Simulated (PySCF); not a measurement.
Bond curve of BAt

Set-up: PySCF, scalar-relativistic core potentials, basis sets B def2-SVP, At def2-SVP with ECP60. Energies in eV from B + At in their ground configurations at the same level. State: ¹Σ⁺ (singlet), closed shell.

All columns are PBE0. A positive dipole means B(−)At(+).

```json
{"R (Å)": "1.925", "E (eV)": "-2.598", "μ (D)": "3.28", "Mulliken charge on B (basis-dependent)": "-0.24", "HOMO (eV)": "-6.23", "LUMO (eV)": "-1.74", "Mayer bond order": "1.62", "⟨S²⟩": "0.00"}
{"R (Å)": "2.014", "E (eV)": "-3.068", "μ (D)": "2.79", "Mulliken charge on B (basis-dependent)": "-0.14", "HOMO (eV)": "-6.49", "LUMO (eV)": "-1.92", "Mayer bond order": "1.55", "⟨S²⟩": "0.00"}
{"R (Å)": "2.104", "E (eV)": "-3.325", "μ (D)": "2.27", "Mulliken charge on B (basis-dependent)": "-0.06", "HOMO (eV)": "-6.74", "LUMO (eV)": "-2.09", "Mayer bond order": "1.50", "⟨S²⟩": "0.00"}
{"R (Å)": "2.171", "E (eV)": "-3.415", "μ (D)": "1.87", "Mulliken charge on B (basis-dependent)": "-0.01", "HOMO (eV)": "-6.92", "LUMO (eV)": "-2.22", "Mayer bond order": "1.46", "⟨S²⟩": "0.00"}
{"R (Å)": "2.238", "E (eV)": "-3.438", "μ (D)": "1.48", "Mulliken charge on B (basis-dependent)": "0.04", "HOMO (eV)": "-7.08", "LUMO (eV)": "-2.36", "Mayer bond order": "1.43", "⟨S²⟩": "0.00"}
{"R (Å)": "2.305", "E (eV)": "-3.409", "μ (D)": "1.08", "Mulliken charge on B (basis-dependent)": "0.07", "HOMO (eV)": "-7.22", "LUMO (eV)": "-2.49", "Mayer bond order": "1.39", "⟨S²⟩": "0.00"}
{"R (Å)": "2.395", "E (eV)": "-3.312", "μ (D)": "0.56", "Mulliken charge on B (basis-dependent)": "0.11", "HOMO (eV)": "-7.37", "LUMO (eV)": "-2.66", "Mayer bond order": "1.36", "⟨S²⟩": "0.00"}
{"R (Å)": "2.507", "E (eV)": "-3.124", "μ (D)": "-0.07", "Mulliken charge on B (basis-dependent)": "0.16", "HOMO (eV)": "-7.50", "LUMO (eV)": "-2.87", "Mayer bond order": "1.31", "⟨S²⟩": "0.00"}
{"R (Å)": "2.641", "E (eV)": "-2.841", "μ (D)": "-0.80", "Mulliken charge on B (basis-dependent)": "0.19", "HOMO (eV)": "-7.41", "LUMO (eV)": "-3.11", "Mayer bond order": "1.27", "⟨S²⟩": "0.00"}
{"R (Å)": "2.820", "E (eV)": "-2.419", "μ (D)": "-1.70", "Mulliken charge on B (basis-dependent)": "0.23", "HOMO (eV)": "-7.14", "LUMO (eV)": "-3.41", "Mayer bond order": "1.22", "⟨S²⟩": "0.00"}
```

A fit through these points gives, at Re = 2.232 Å, μ = 1.51 D and dμ/dR = -5.92 D/Å; the reduced mass is 10.46 u.

Problem. How strong is the fundamental in the double-harmonic approximation, I = 42.26·(dμ/dR)²/μred km/mol?

Solution. I = 42.26·(-5.92)²/10.46 = 142 km/mol at PBE0.

These are scalar-relativistic numbers at best; spin–orbit coupling would shift them, the dissociation energy most.
